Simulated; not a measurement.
All-electron atom: Db I in [Rn] 5f14 6d3 7s2.

All-electron calculation, non-relativistic Kohn-Sham, exchange-only B88, spin-unpolarised, spherical densities, point nucleus; relativity is left out, which matters for an element this heavy. Program: a radial shooting solver on a logarithmic mesh with Libxc functionals.

Energy parts (eV):
total: -955820.64
kinetic: 955820.64
electron-nucleus: -2268116.43
Hartree: 371075.97
exchange: -14600.83

Orbitals (lengths in bohr, moments of r in powers of bohr; <r^-3> diverges for s and p1/2; r(max) is where P^2 peaks; r(90%) holds 90 % of the orbital's charge):
orbital  occ.  eigenvalue (eV)    r(max)   <1/r>  <r^-3>  r(90%)
1s          2        -132194.6  0.009558   104.4       -  0.0256
2s          2        -23547.58   0.05153   24.91       -  0.0917
2p          6        -22884.82   0.03981   24.96   42520  0.0812
3s          2        -6193.623    0.1381   9.925       -   0.215
3p          6        -5859.447    0.1290   9.898    9903   0.207
3d         10        -5234.505   0.10000   9.866    1829   0.185
4s          2        -1670.793    0.2961   4.616       -   0.437
4p          6        -1509.177    0.2918   4.548    2728   0.438
4d         10        -1205.781    0.2778   4.417   471.1   0.436
4f         14        -779.6429    0.2297   4.225   130.3   0.421
5s          2        -375.3482    0.5883   2.231       -   0.862
5p          6        -307.3768    0.5999   2.144   724.8   0.895
5d         10        -185.3353    0.6266   1.954   108.8   0.982
6s          2         -51.5827     1.243  0.9438       -    1.94
5f         14         -35.8141    0.6976   1.539   19.62    1.30
6p          6         -31.9656     1.347  0.8409   111.7    2.20
6d          3          -4.4922     1.759  0.5566   7.671    3.66
7s          2          -3.5611     3.364  0.3084       -    5.98

The highest occupied level is 7s at -3.561 eV. For comparison, the ionisation energy in NIST's Atomic Spectra Database is 6.8 eV (theoretical). In exact Kohn-Sham theory the highest level is minus the ionisation energy, but local and semilocal functionals leave it too shallow, through self-interaction and a potential that decays too fast; potentials with the right tail come closer.

Run on one thread of a shared host, so times are rough (AMD EPYC 7R43 64-Core Processor): 0.14 s of CPU time, 0.14 s wall, 14 iterations on 2728 mesh points.

Beside tabulated values, note that spin-unpolarised runs miss the spin-polarisation part of the exchange energy of open shells.
